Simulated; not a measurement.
Reactions of AlH7OSi2, SMILES `O[SiH2][AlH][SiH3]`.

Calculated with an electronic-structure code (gas phase, PBE0-D4/def2-TZVP geometries, no zero-point term in ΔE). CCSD(T)/CBS is the MP2 limit (def2-TZVPP, def2-QZVPP) plus CCSD(T) − MP2 in def2-TZVPP, frozen cores. This one scheme is used for every species. DFT in def2-TZVPP. B3LYP here is the variant with VWN-RPA as its local correlation; programs differ in this. For Se outer-core shells are correlated without core-valence functions, which leaves a few kJ/mol of doubt a bond. Scalar relativity is left out up to krypton. Each species was taken in one conformer, which may not be the lowest.

| reaction | B3LYP-D4 (kJ/mol) | HF/CBS(def2) (kJ/mol) |
| --- | --- | --- |
| `O[SiH2][AlH][SiH3]` + `CCC=S` → `C[CH2][AlH][SiH3]` + `O[SiH2]C=S` | -19 | -12 |
| `O[SiH2][AlH][SiH3]` + `C[SiH2]NCF` → `C[SiH2]N[SiH2]O` + `F[CH2][AlH][SiH3]` | -94 | -104 |
| `O[SiH2][AlH][SiH3]` + `[AlH2][CH2]Cl` → `[AlH2][CH2][SiH3]` + `O[SiH2][AlH][Cl]` | -248 | -262 |
| `O[SiH2][AlH][SiH3]` + H–F → `O[SiH2][AlH][F]` + SiH₄ | -189 | -211 |
| `O[SiH2][AlH][SiH3]` + `CC(F)Cl` → `O[SiH2][AlH2]` + `FC(Cl)C[SiH3]` | 20 | 12 |
| `O[SiH2][AlH][SiH3]` + `C[Se]P` → `C[Se][SiH2]O` + `[SiH3][AlH][PH2]` | -100 | -105 |

Give the CCSD(T)/CBS values in the same order. (An estimate is asked.)

The program gave: -21, -98, -254, -183, 18, -109 kJ/mol.

Largest T1 diagnostic: 0.015, for `O[SiH2]C=S`.

Wall-clock times of runs on species here (2 to 14 atoms): PBE0-D4/def2-TZVPP single point (19 runs), 0.15 to 7 s each on 2 to 4 threads, plus one NVIDIA H100 GPU for one of the runs; PBE0-D4/def2-TZVP vibrational analysis (13 runs), 1.2 s to 2.8 min each on 2 threads. They ran on various AMD EPYC, Arm Neoverse and Intel Xeon processors (where recorded). Some hosts and some GPUs were shared, and the program was a development build.
